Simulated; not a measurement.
A geometry optimisation was started from the structure below. Ge2Te2, start arrangement: butterfly, atoms in the order Ge-Te-Ge-Te.

```xyz
4

Ge     0.0000     1.3238    -0.5692
Te     1.9857     0.0000     0.5692
Ge     0.0000    -1.3238    -0.5692
Te    -1.9857     0.0000     0.5692
```
Charge 0, spin multiplicity 1.

Level of theory: PBE0-D3(BJ)/def2-TZVP with def2 ECPs, restricted.

After 7 energy evaluations the energy has fallen by 13.8 kcal/mol and the atoms rearrange to a network that is three-dimensional, 4 bonds (2 Ge with 2 neighbours, 2 Te with 2 neighbours). Against the start: No longer counted as bonds: Ge1–Ge3 (2.65 → 3.13 Å). The end point (C2v): minimum.

Final geometry:
```xyz
4

Ge     0.0000     1.5661    -0.3604
Te     1.9450     0.0000     0.3604
Ge     0.0000    -1.5661    -0.3604
Te    -1.9450     0.0000     0.3604
```

Spin–orbit coupling is left out, which matters for heavy atoms. The multiplicity was held at 1; other spin states were not compared, and one may lie lower. Bonds are judged by distance (1.2 times the sum of covalent radii, 1.32 for bridging hydrogen, 1.5 where pieces are held stiffly; atoms across a flat four-ring of two O, N, S or halogen bridges, and doubly bridged s-block atoms, are not joined).
